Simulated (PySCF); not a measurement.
C₂H₁₀Al₂O₄, quintet, geometry from GFN2-xTB of the parent state (such geometries of metal compounds can be far from the true shape) (a higher spin typed on purpose: for a closed-shell molecule this is an excited state); DF-HF/cc-pVDZ (PySCF).

Here is a job for PySCF.
```python
from pyscf import gto, scf

mol = gto.M(
    atom='''
Al    1.27861664   -0.10478913   -0.00879224
Al   -1.27847983    0.10484609    0.02037651
C    -0.03670196    1.75562341   -0.31964601
H     0.98916116    1.90607584    0.06485734
H    -0.64017985    2.51850419    0.18371512
H    -0.01312590    2.02294181   -1.37683142
O     1.80905857   -0.01905133    1.54985466
H     2.01234836   -0.03476708    2.47020330
O     2.29792983    0.02830284   -1.29494058
H     2.83484455    0.05258999   -2.06927220
C     0.02934674   -1.75868539   -0.30314788
H    -0.98713227   -1.90523122    0.10693582
H     0.64463238   -2.51665061    0.19329687
H    -0.01915844   -2.03638178   -1.35680243
O    -1.77195451    0.03449775    1.59188330
H    -1.95345427    0.05928468    2.51657720
O    -2.32786724   -0.04076578   -1.23997014
H    -2.88291617   -0.07260220   -2.00112969
''',
    basis='cc-pvdz',
    spin=4,
    verbose=4,
)

mf = scf.UHF(mol)
mf = mf.density_fit(auxbasis='def2-universal-jkfit')
mf.kernel()
mf.analyze()
```

Output, abridged:

```
PySCF version 2.14.0

[INPUT] verbose = 4
[INPUT] num. atoms = 18
[INPUT] num. electrons = 80
[INPUT] charge = 0
[INPUT] spin (= nelec alpha-beta = 2S) = 4
[INPUT] symmetry False subgroup None
[INPUT] Mole.unit = angstrom
[INPUT] Symbol           X                Y                Z      unit          X                Y                Z       unit  Magmom
[...]
nuclear repulsion = 572.371002552284
number of shells = 70
number of NR pGTOs = 308
number of NR cGTOs = 170
basis = cc-pvdz
ecp = {}

******** <class 'pyscf.df.df_jk.DFUHF'> ********
method = DFUHF
initial guess = minao
damping factor = 0
level_shift factor = 0
DIIS = <class 'pyscf.scf.diis.CDIIS'>
diis_start_cycle = 1
diis_space = 8
diis_damp = 0
SCF conv_tol = 1e-09
SCF conv_tol_grad = None
SCF max_cycles = 50
direct_scf = False
number electrons alpha = 42  beta = 38
Set gradient conv threshold to 3.16228e-05
******** <class 'pyscf.df.df.DF'> ********
auxbasis = def2-universal-jkfit
init E= -865.889988046928

cycle= 1 E= -864.019476947684  delta_E= 1.87  |g|= 0.832  |ddm|= 3.77

cycle= 2 E= -864.180775590777  delta_E= -0.161  |g|= 0.693  |ddm|= 1.77

cycle= 3 E= -864.394801259389  delta_E= -0.214  |g|= 0.0868  |ddm|= 0.669

cycle= 4 E= -864.417100640167  delta_E= -0.0223  |g|= 0.0612  |ddm|= 0.571

cycle= 5 E= -864.430385585571  delta_E= -0.0133  |g|= 0.0517  |ddm|= 0.364

cycle= 6 E= -864.450041470957  delta_E= -0.0197  |g|= 0.0423  |ddm|= 0.698

cycle= 7 E= -864.465289549659  delta_E= -0.0152  |g|= 0.0207  |ddm|= 0.904

cycle= 8 E= -864.467214997533  delta_E= -0.00193  |g|= 0.0166  |ddm|= 0.331

cycle= 9 E= -864.46936688346  delta_E= -0.00215  |g|= 0.0079  |ddm|= 0.539

cycle= 10 E= -864.469994776019  delta_E= -0.000628  |g|= 0.00553  |ddm|= 0.336

cycle= 11 E= -864.470361622044  delta_E= -0.000367  |g|= 0.00269  |ddm|= 0.383

cycle= 12 E= -864.470399378033  delta_E= -3.78e-05  |g|= 0.00153  |ddm|= 0.0786

cycle= 13 E= -864.470419828551  delta_E= -2.05e-05  |g|= 0.000854  |ddm|= 0.0969

cycle= 14 E= -864.470422770727  delta_E= -2.94e-06  |g|= 0.000453  |ddm|= 0.0152

cycle= 15 E= -864.470423956726  delta_E= -1.19e-06  |g|= 0.00024  |ddm|= 0.0116

cycle= 16 E= -864.470424347913  delta_E= -3.91e-07  |g|= 0.000157  |ddm|= 0.00644

cycle= 17 E= -864.470424526073  delta_E= -1.78e-07  |g|= 0.000115  |ddm|= 0.00372

cycle= 18 E= -864.47042468613  delta_E= -1.6e-07  |g|= 8.26e-05  |ddm|= 0.00439

cycle= 19 E= -864.470424796959  delta_E= -1.11e-07  |g|= 5.48e-05  |ddm|= 0.00435

[...]
converged SCF energy = -864.470424878372  <S^2> = 6.015186  2S+1 = 5.0060707
Total Energy =                        -864.470424878372000
[...]
spin_pop of  16 O 3py       0.00000
spin_pop of  16 O 3pz       0.00020
spin_pop of  16 O 3dxy      0.00003
spin_pop of  16 O 3dyz      0.00001
spin_pop of  16 O 3dz^2     0.00004
spin_pop of  16 O 3dxz      0.00001
spin_pop of  16 O 3dx2-y2    0.00001
spin_pop of  17 H 1s        0.03232
spin_pop of  17 H 2s        0.00280
spin_pop of  17 H 2px      -0.00003
spin_pop of  17 H 2py      -0.00003
spin_pop of  17 H 2pz      -0.00003
 ** Mulliken Spin Density (per atom)  **
spin density of  0 Al =      0.72397
spin density of  1 Al =      0.72397
spin density of  2 C =      0.95048
spin density of  3 H =      0.06858
spin density of  4 H =      0.10491
spin density of  5 H =     -0.02242
spin density of  6 O =      0.05226
spin density of  7 H =      0.01658
spin density of  8 O =      0.07060
spin density of  9 H =      0.03503
spin density of  10 C =      0.95048
spin density of  11 H =      0.06858
spin density of  12 H =      0.10491
spin density of  13 H =     -0.02242
spin density of  14 O =      0.05226
spin density of  15 H =      0.01658
spin density of  16 O =      0.07060
spin density of  17 H =      0.03503
 ** Mulliken pop alpha/beta on meta-lowdin orthogonal AOs **
 ** Mulliken pop       alpha | beta **
In total            42.00000 | 38.00000
 ** Mulliken atomic charges   ( Nelec_alpha | Nelec_beta ) **
charge of  0Al =      0.88181  (     6.42108      5.69711 )
charge of  1Al =      0.88181  (     6.42108      5.69711 )
charge of  2C =     -0.25900  (     3.60474      2.65426 )
charge of  3H =      0.11981  (     0.47438      0.40580 )
charge of  4H =      0.07752  (     0.51370      0.40878 )
charge of  5H =      0.14893  (     0.41432      0.43675 )
charge of  6O =     -0.80792  (     4.43009      4.37783 )
charge of  7H =      0.33986  (     0.33836      0.32178 )
charge of  8O =     -0.82452  (     4.44756      4.37696 )
charge of  9H =      0.32351  (     0.35576      0.32073 )
charge of  10C =     -0.25900  (     3.60474      2.65426 )
charge of  11H =      0.11981  (     0.47438      0.40580 )
charge of  12H =      0.07752  (     0.51370      0.40878 )
charge of  13H =      0.14893  (     0.41432      0.43675 )
charge of  14O =     -0.80792  (     4.43009      4.37783 )
charge of  15H =      0.33986  (     0.33836      0.32178 )
charge of  16O =     -0.82452  (     4.44756      4.37696 )
charge of  17H =      0.32351  (     0.35576      0.32073 )
Dipole moment(X, Y, Z, Debye): -0.00287, -0.00119, -0.24210
```
